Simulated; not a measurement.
Results of a calculation; reference values are marked as such.
Kinetic energies: the exact non-interacting value of the Kohn-Sham orbitals and orbital-free approximations, as 100 (|E| - |E exact|)/|E exact|, negative where the magnitude is too small. Species: Ag [Kr] 4d10 5s1; Ge2+ [Ar] 3d10 4s2; Mn2+ [Ar] 3d5; Og [Rn] 5f14 6d10 7s2 7p6; Sb [Kr] 4d10 5s2 5p3. Level of theory: non-relativistic Kohn-Sham, LDA (Slater exchange, Perdew-Wang correlation), spin-polarised, spherical densities, point nucleus (a radial shooting solver on a logarithmic mesh with Libxc functionals). Every spin shell is full or empty, so the densities are truly spherical. Functionals are evaluated on that one density, not self-consistently.

| functional | Ag | Ge2+ | Mn2+ | Og | Sb |
|---|---|---|---|---|---|
| exact (hartree) | 5191.82 | 2070.96 | 1146.37 | 46306.8 | 6306.91 |
| Thomas-Fermi | -5.39 | -6.18 | -6.63 | -4.08 | -5.26 |
| TF + vW/9 | -0.68 | -0.82 | -0.78 | -0.63 | -0.68 |
| TF + vW/5 | +3.08 | +3.46 | +3.91 | +2.13 | +2.99 |
| LC94 | +0.07 | -0.06 | -0.03 | +0.03 | +0.07 |
| APBEK | +0.12 | +0.02 | +0.07 | +0.03 | +0.12 |
| Perdew 92 | -0.67 | -0.81 | -0.76 | -0.62 | -0.67 |
| Thakkar | -0.55 | -0.53 | -0.40 | -0.89 | -0.58 |
| PG1 | +15.42 | +18.00 | +20.27 | +10.67 | +14.92 |
| DePristo-Kress | -0.09 | -0.16 | -0.10 | -0.22 | -0.10 |

Run times: 5 timed runs behind this needed 0.17 to 0.39 s of wall time each (median 0.24 s), on one thread (processor not recorded).
